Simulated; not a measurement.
Program: an electronic-structure code.

Input:

```yaml
crystal:
  periodic: [false, false, false]
  atoms:
    - { symbol: Ge, position_ang: [-0.305851, -0.016139, 0.236393] }
    - { symbol: Ge, position_ang: [0.030787, 0.06593, 2.608762] }
    - { symbol: H, position_ang: [-1.414864, -0.09529, 3.268349] }
    - { symbol: H, position_ang: [0.803245, -1.169394, 3.157927] }
    - { symbol: H, position_ang: [0.652271, 1.465931, 2.973182] }
    - { symbol: F, position_ang: [1.27555, -0.157544, -0.568179] }
    - { symbol: O, position_ang: [-1.158494, 1.349968, -0.497643] }
    - { symbol: H, position_ang: [-0.66385, 1.604206, -1.361141] }
    - { symbol: O, position_ang: [-1.194397, -1.492558, -0.318968] }
    - { symbol: H, position_ang: [-0.678824, -2.265009, -0.437914] }
basis:
  gaussian: { orbitals: def2-SVP }
hamiltonian:
  xc: blyp
md:
  timestep: 0.5
  n_steps: 25
  ensemble: nve
  temperature: 100.0
  initial_velocities: maxwell_boltzmann
  seed: 746227
  temperature_schedule: [{ n_steps: 10, end_temperature: 100.0 }]
```

Run as:

```bash
$ dft run input.yaml --threads 4 --pin off --max-ram 5120MiB --backend cpu --events-out ev --progress --plain --runs-dir out
```

Problem. Does this input run?

Solution. The program refused the input.

```
Error: invalid value for `md.temperature_schedule`: only applies to ensemble: nvt_langevin, nvt_nose_hoover or npt_langevin, whose set-point it moves — drop it or switch ensemble
```

Time and hardware: the BLYP/def2-SVP dynamics run behind this (10 atoms in its input) lasted 0.03 s of wall time on 4 threads of Arm Neoverse V1. The host was shared with other jobs. The program was a development build.
